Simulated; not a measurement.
[closo-1-(CCH)B8H7]2- (C2H8B8²⁻), relaxed as a singlet with RKS PBE-D4/def2-SVPD, starting from the GFN2-xTB geometry. Force threshold 0.02 eV/Å.

A multiply charged anion in the gas phase is held together partly by the finite basis. The highest occupied level of the charge -2 singlet lies above zero (up to 3.69 eV). The electron is either unbound and held by the finite basis, or the level is raised by self-interaction error.

Start:

Cartesian coordinates in Å:
```
B -0.8147 -0.5171 -0.2112
B -0.7268 1.0598 -0.5930
B 1.3082 0.5701 1.3199
B 1.9286 0.1839 -0.1263
B -0.3465 0.6404 1.1153
B 0.6349 0.0313 -1.1670
B 0.6420 -0.8970 0.5233
B 0.7804 1.5749 -0.0800
C -1.9587 -1.4775 -0.4528
C -2.8884 -2.2361 -0.6623
H -3.6892 -2.9175 -0.8331
H -1.5708 1.7682 -1.1449
H 1.8976 0.7970 2.3863
H 3.1158 0.0377 -0.4506
H -1.1278 0.9209 2.0314
H 0.7608 -0.2521 -2.3639
H 0.8944 -2.0331 0.9371
H 1.1603 2.7463 -0.2284
```

Question: Estimate the energy that the relaxation releases and the steps that it takes.

Answer: 0.15 eV, in 6 steps; 12 s on 4 threads of AMD EPYC 9R45 on a shared host. No frequencies were taken in this run, so the end may be a saddle point.

Question: Does the start keep its bonding and symmetry?

Answer: By distances, no bond broke or formed. The bond that changes most is B1–B7, from 1.68 to 1.73 Å (atoms count from 1). Point group Cs at the start, Cs at the end, both within 0.05 Å.

Question: Predict the relaxed structure.

Answer: 
Cartesian coordinates in Å:
```
B -0.851 -0.499 -0.235
B -0.751 1.088 -0.613
B 1.358 0.579 1.347
B 1.986 0.193 -0.107
B -0.348 0.637 1.098
B 0.626 0.038 -1.157
B 0.663 -0.873 0.519
B 0.812 1.575 -0.068
C -1.993 -1.488 -0.465
C -2.927 -2.286 -0.659
H -3.728 -2.992 -0.817
H -1.570 1.812 -1.160
H 1.888 0.806 2.429
H 3.143 0.033 -0.479
H -1.085 0.910 2.043
H 0.806 -0.254 -2.337
H 0.831 -2.029 0.898
H 1.140 2.750 -0.238
```
Bond lengths: 18 × B–B 1.63 to 1.91 Å; 1 × C–C 1.24 Å; 1 × B–C 1.53 Å; 7 × B–H 1.22 to 1.23 Å; 1 × C–H 1.08 Å.
